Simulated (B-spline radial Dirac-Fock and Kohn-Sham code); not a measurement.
Z = 102 (nobelium), transition energy 100 keV. Calculated with a radial B-spline solver, using a Dirac-Hartree-Slater potential of the neutral atom with a Latter tail (no hole, which puts coefficients of high multipoles low close above an edge), finite nucleus with surface currents. The K shell is not open to conversion at this energy. Subshells that would emit electrons below 1 keV are left out.

Q: A pure transition shows α(L) = 2320, L1/L2 = 7.94 and L1/L3 = 0.478. What is its multipolarity?
A. E1
B. M1
C. E2
D. E3
E. M4
F. M2
G. E4
H. M3

A: H. For comparison, α(L), L1/L2, L1/L3 are E1 0.124, 1.16, 1.53; E2 23.1, 0.0640, 0.114; E3 508, 0.0509, 0.110; E4 6140, 0.0433, 0.0974; M1 9.92, 6.72, 282; M2 139, 9.12, 3.61; M4 33400, 6.71, 0.169.
